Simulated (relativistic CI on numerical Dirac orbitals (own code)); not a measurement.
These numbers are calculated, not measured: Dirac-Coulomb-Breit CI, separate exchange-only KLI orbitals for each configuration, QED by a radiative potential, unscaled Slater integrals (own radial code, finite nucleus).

CI space (outside the closed core [Ar] 3d10): 4s²4p⁶4d⁵, 4s²4p⁶4d⁴4f, 4s²4p⁵4d⁶, 4s²4p⁵4d⁵4f, 4s4p⁶4d⁶, 4s4p⁶4d⁵4f, 4s²4p⁶4d³4f5s, 4s²4p⁶4d⁴5s, 4s²4p⁶4d⁴5p, 4s²4p⁶4d⁴5d, 4s²4p⁵4d⁵5s, 4s²4p⁶4d⁴5f, 4p⁶4d⁶4f, 4s²4p⁶4d³5s5p, 4s²4p⁶4d⁴5g, 4s4p⁶4d⁴4f5s, 4s²4p⁶4d⁴6s, 4p⁶4d⁷, 4p⁵4d⁸, 4p⁵4d⁷4f, 4s²4p⁶4d³5s², 4s²4p⁶4d²4f5s², 4s²4p⁵4d³4f5s², 4s4p⁶4d³4f5s². Double excitations out of closed p, d and f shells are left out; levels of such configurations are missing from the list, as are those of other unlisted configurations, and high levels can miss mixing partners. These lack a partner that the ground configuration has and come out too high: 4s²4p⁵4d⁵5s.

At this charge energies of transitions that change n are usually good to better than 1 %, and those within a shell (Δn = 0) to a few per cent.

Outline of the computed level scheme of No LXII. Lowest level of each configuration: 4s²4p⁶4d⁵ ²D5/2 at 0.000 eV; 4s²4p⁶4d⁴4f ⁴G°5/2 at 321.487 eV; 4s²4p⁵4d⁶ ⁴G°11/2 at 370.337 eV.

Some strong electric-dipole decays among the lowest 45 levels: 4s²4p⁵4d⁶ ²D°5/2 → 4s²4p⁶4d⁵ ²D5/2 (5.3e+11 s⁻¹); 4s²4p⁵4d⁶ ⁴D°7/2 → 4s²4p⁶4d⁵ ²D5/2 (2.7e+11 s⁻¹); 4s²4p⁵4d⁶ ⁴D°7/2 → 4s²4p⁶4d⁵ ²D5/2 (2.5e+11 s⁻¹); 4s²4p⁶4d⁴4f ²F°7/2 → 4s²4p⁶4d⁵ ²D5/2 (9.1e+10 s⁻¹); 4s²4p⁵4d⁶ ²D°5/2 → 4s²4p⁶4d⁵ ⁴G7/2 (1.9e+10 s⁻¹); 4s²4p⁵4d⁶ ⁴D°7/2 → 4s²4p⁶4d⁵ ²G9/2 (1.9e+10 s⁻¹); 4s²4p⁵4d⁶ ⁴G°11/2 → 4s²4p⁶4d⁵ ²H11/2 (1.6e+10 s⁻¹); 4s²4p⁵4d⁶ ⁴F°9/2 → 4s²4p⁶4d⁵ ⁴G7/2 (1.1e+10 s⁻¹).

LS names give the leading component of a level, which can be under half, so a name can repeat, a term be missing and a line seem to break the LS rules.

Run time: the calculation behind this needed 12 s on one thread of AMD EPYC 7R43 (Zen 3). The host was shared, so the time is rough.
